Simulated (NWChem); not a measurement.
InNH5Cl; SMILES of its parts N.[InH2][Cl]

```xyz
8

In    -0.3870    -0.4892     0.0000
H     -0.7774    -1.0814     1.5724
H     -0.7774    -1.0814    -1.5724
Cl    -0.0178     1.9050     0.0000
N      1.9753    -0.6418     0.0000
H      2.4034    -1.0583    -0.8262
H      2.4034    -1.0583     0.8262
H      2.1883     0.3599     0.0000
```
Atoms are numbered in this order, from 1.

Computed with NWChem. Medium grid unless said otherwise, to which SCAN and Minnesota functionals are sensitive. Coordinates come from a PBE0/def2-SVP optimisation. def2 effective core potentials on In; no spin-orbit coupling. B3LYP is NWChem's, with the RPA form of VWN correlation. Total energies of different functionals are on different scales.

| level | energy (Ha) | highest occupied level (eV) | orbital gap (eV) | dipole (D) |
|---|---|---|---|---|
| B3LYP/def2-SVP | -708.0411 | -6.98 | 6.53 | 5.48 |
| PBE/def2-SVP | -707.6873 | -5.93 | 5.01 | 5.44 |
| PW6B95/def2-SVP | -708.4892 | -7.33 | 7.12 | 5.50 |
| B97-2/def2-SVP | -708.1923 | ? | ? | 5.55 |
| CAM-B3LYP/def2-SVP | -707.9190 | -8.57 | 9.21 | 5.54 |
| LDA (Slater exchange, VWN5)/def2-SVP | -705.6648 | -5.99 | 4.91 | 5.48 |
| M06-2X/def2-SVP | -707.8444 | -8.53 | 8.89 | 5.61 |
| OLYP/def2-SVP | -708.1542 | -5.81 | 4.93 | 5.42 |
| TPSS/def2-SVP | -707.9114 | -6.12 | 5.37 | 5.50 |
| LC-wPBE (HJS exchange hole, range parameter 0.4 per bohr)/def2-SVP | -707.8199 | -10.06 | 11.87 | 5.68 |

**Question.** Some entries are withheld; supply them.

**Answer.** 
- B97-2/def2-SVP, highest occupied level (eV): -7.05
- B97-2/def2-SVP, orbital gap (eV): 6.88
